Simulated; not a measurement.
Reactions of C₃H₇AlCl₂ (`C[CH](C)[Al]([Cl])[Cl]`).

Calculated with an electronic-structure code (gas phase, PBE0-D4/def2-TZVP geometries, no zero-point term in ΔE). CBS: MP2 limit from def2 TZ/QZ plus the TZ coupled-cluster correction, frozen cores. This one scheme is used for every species. DFT in def2-TZVPP. B3LYP here is the variant with VWN-RPA as its local correlation; programs differ in this. Open shells (•) are unrestricted, without spin–orbit coupling. Elements past krypton have def2 core potentials. For Ge, Mg, Sn outer-core shells are correlated without core-valence functions, which leaves a few kJ/mol of doubt a bond. Scalar relativity is left out up to krypton. Each species was taken in one conformer, which may not be the lowest.

```tsv
reaction	B3LYP-D4 (kJ/mol)	ωB97X-V (kJ/mol)	r2SCAN-D4 (kJ/mol)	PBE-D4 (kJ/mol)
`C[CH](C)[Al]([Cl])[Cl]` → `[Cl][AlH][Cl]` + `C=CC`	115	130	129	130
`C[CH](C)[Al]([Cl])[Cl]` → `[Cl][Al][Cl]`• + `C[CH]C`•	295	321	284	297
`C[CH](C)[Al]([Cl])[Cl]` + H₂ → `C[CH](C)[AlH][Cl]` + HCl	148	146	155	147
`C[CH](C)[Al]([Cl])[Cl]` + CH₃OH → `C[O][Al]([Cl])[Cl]` + `CCC`	-148	-146	-148	-132
`C[CH](C)[Al]([Cl])[Cl]` + `[NH2][AlH][Cl]` → `C[NH][AlH][Cl]` + `C[CH2][Al]([Cl])[Cl]`	28	30	31	29
`C[CH](C)[Al]([Cl])[Cl]` + `C[NH][SnH3]` → `C[NH][Al]([Cl])[Cl]` + `C[CH](C)[SnH3]`	-92	-90	-93	-86
`C[CH](C)[Al]([Cl])[Cl]` + `O[Si]1(F)CO1` → `CO[Si]1(F)CO1` + `C[CH2][Al]([Cl])[Cl]`	41	43	46	47
`C[CH](C)[Al]([Cl])[Cl]` + `O[CH2][GeH3]` → `[Cl][Al]([Cl])[GeH3]` + `CC(C)CO`	-50	-53	-55	-55
`C[CH](C)[Al]([Cl])[Cl]` + `C[CH](C)[Mg][NH2]` → `[NH2][Al]([Cl])[Cl]` + `C[CH](C)[Mg][CH](C)C`	-2	-1	-2	-1
`C[CH](C)[Al]([Cl])[Cl]` + `CCC(C)(C)C` → `C[CH2][Al]([Cl])[Cl]` + `CC(C)C(C)(C)C`	-4	-6	-6	-3
```

(1) Give the CCSD(T)/CBS values in the same order. (Estimate.)

Largest T1 diagnostic: 0.013, for `O[Si]1(F)CO1`.

Results:

(1) The calculation gave: 121, 324, 150, -146, 34, -95, 50, -54, -5, -8 kJ/mol.

Wall times of runs on species here (2 to 23 atoms): PBE-D4/def2-TZVPP single point (27 runs), 0.1 to 5.5 s each on 2 to 4 threads, plus one NVIDIA H100 GPU for 3 of the runs; PBE0-D4/def2-TZVP vibrational analysis (22 runs), 0.15 s to 6 min each on 2 to 4 threads. They ran on various AMD EPYC, Arm Neoverse and Intel Xeon processors (where recorded). Some hosts and some GPUs were shared, so the times are rough. The program was a development build.
